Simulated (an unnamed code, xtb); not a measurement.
# C3H2Sn: 5 structures ranked

5 gas-phase structures of C3H2Sn, found in a search over its isomers (lower ones may exist). Each was relaxed with GFN2-xTB:

A. `[Sn]=[C]1C=C1`, a singlet
B. `C#C[CH]=[Sn]`, a singlet
C. a singlet given by its coordinates
D. `C=C=[C]=[Sn]`, a singlet
E. a triplet given by its coordinates

C (Å):

```tsv
atom	x (Å)	y (Å)	z (Å)
C	0.8020	-1.4987	1.4746
C	0.0473	0.1564	-0.4215
C	0.6292	-0.5046	0.6855
Sn	-0.7651	-2.0641	-0.1474
H	-0.6163	0.9867	-0.1934
H	0.7079	0.3695	-1.2581
```

Close contacts (Å): C1–C3 1.28, C1–Sn4 2.33, C2–C3 1.41, C2–Sn4 2.38, C3–Sn4 2.25, C2–H5 1.09, C2–H6 1.09.

E (Å):

```xyz
6

C     1.0687   -0.6255    0.0030
C    -0.0199   -0.1177    0.5946
C    -1.0386    0.3567    1.1469
Sn   -2.7449    1.1516    2.0720
H     2.0541   -0.2455    0.2210
H     0.9942   -1.4304   -0.7110
```

Close contacts (Å): C1–C2 1.34, C2–C3 1.25, C3–Sn4 2.10, C1–H5 1.08, C1–H6 1.08.

Question: Make a reasoned guess at their ranking by r2SCAN-D4/def2-SVP single-point energy.

Answer: Calculated order at r2SCAN-D4/def2-SVP: D (0.000), C (0.431), B (0.527), E (0.530), A (1.283) eV. Less than 1 kcal/mol parts B and E, so the order within that pair means little.

Energies above the lowest of each column, in eV; the last columns are at B3LYP-D3(BJ)/def2-SVP geometries and were run for some of them only (a dash: not run or not comparable):

```csv
structure,GFN2-xTB,HF/STO-3G,r2SCAN-D4/def2-SVP,B3LYP-D3(BJ)/def2-SVP,CCSD(T)/def2-TZVP
D,0.000,1.118,0.000,0.000,0.000
C,0.725,0.797,0.431,0.470,0.154
B,0.383,1.237,0.527,0.409,0.305
E,–,0.000,0.530,0.599,–
A,1.155,2.241,1.283,–,–
```

CCSD(T)/def2-TZVP puts D lowest of those it was run on; HF/STO-3G picks E. Frequencies (B3LYP-D3(BJ)/def2-SVP) were run for B, C, D alone. GFN2-xTB has no spin polarisation and isn't compared across spin states. Open shells are spin-unrestricted, some with notable spin contamination. Atoms past krypton carry core potentials in the def2 sets, without spin–orbit terms.

Over these structures GFN2-xTB departs from r2SCAN-D4/def2-SVP by 0.144 eV on average once a common shift is removed. The r2SCAN-D4/def2-SVP energy: about 2.2 s on a shared host. (unnamed code, xtb 6.7.1.)

Hardware for the timed runs behind this: one thread of Arm Neoverse V1. The machines were shared with other jobs. The unnamed code was a development build.
